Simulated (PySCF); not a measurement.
Stepwise substitution at one centre (Ga N(CH3)2-I). Gas-phase values, no solvent. One relaxed conformer stands for each flexible species; it need not be the lowest. Strings in code marks are SMILES.

The HOMO–LUMO gap from two functionals at the same geometries (PBE0-D3(BJ)/def2-SVP), both in PySCF: PBE-D3(BJ)/def2-TZVP and PBE0-D3(BJ)/def2-TZVP. 

```csv
species,PBE-D3(BJ)/def2-TZVP (eV),PBE0-D3(BJ)/def2-TZVP (eV)
0 of 3 N(CH3)2 replaced by I (`C[N](C)[Ga]([N](C)C)[N](C)C`),4.02,6.19
2 of 3 N(CH3)2 replaced by I (`C[N](C)[Ga]([I])[I]` (C–N–Ga–I torsion 0°)),3.13,5.17
3 of 3 N(CH3)2 replaced by I,3.33,5.22
```

Over these rows, drawn at random from the members with no instability flagged (it was tested for open shells, ions and some series alone), PBE minus PBE0-D3(BJ): mean -2.03 eV, from -2.17 eV to -1.90 eV.
